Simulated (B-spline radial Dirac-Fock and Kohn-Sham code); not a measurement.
Form factor and incoherent scattering function of U⁸¹⁺

System: uranium as U⁸¹⁺ in the configuration [Ne] 3s1.

Model: relativistic Hartree-Fock (Dirac-Fock) wave functions, averaged over the configuration. Program: a radial B-spline solver. f₀ is the Fourier transform of the spherical electron density, S the Waller-Hartree incoherent function, and s = sin θ/λ.

| s (Å⁻¹) | f₀ | S |
| --- | --- | --- |
| 0 | 11.000 | 0.000 |
| 0.08 | 10.998 | 0.004 |
| 0.1 | 10.996 | 0.005 |
| 0.12 | 10.995 | 0.008 |
| 0.15 | 10.992 | 0.012 |
| 0.18 | 10.988 | 0.018 |
| 0.22 | 10.983 | 0.026 |
| 0.27 | 10.974 | 0.040 |
| 0.34 | 10.958 | 0.063 |
| 0.41 | 10.940 | 0.091 |
| 0.51 | 10.907 | 0.139 |
| 0.63 | 10.859 | 0.210 |
| 0.77 | 10.790 | 0.308 |
| 0.95 | 10.684 | 0.456 |
| 1.16 | 10.537 | 0.656 |
| 1.43 | 10.314 | 0.942 |
| 1.75 | 10.009 | 1.309 |
| 2.15 | 9.580 | 1.781 |
| 2.65 | 8.998 | 2.366 |
| 3.25 | 8.276 | 3.042 |
| 4 | 7.391 | 3.858 |
| 4.91 | 6.390 | 4.805 |
| 6.03 | 5.292 | 5.862 |

f₀ starts at the number of electrons, 11, and has fallen to half at s ≈ 5.82 Å⁻¹. The sum of ⟨r²⟩ over the electrons is 0.04909 bohr².

Values without a named source are computed, but for edge energies of neutral atoms, which are taken from tables.
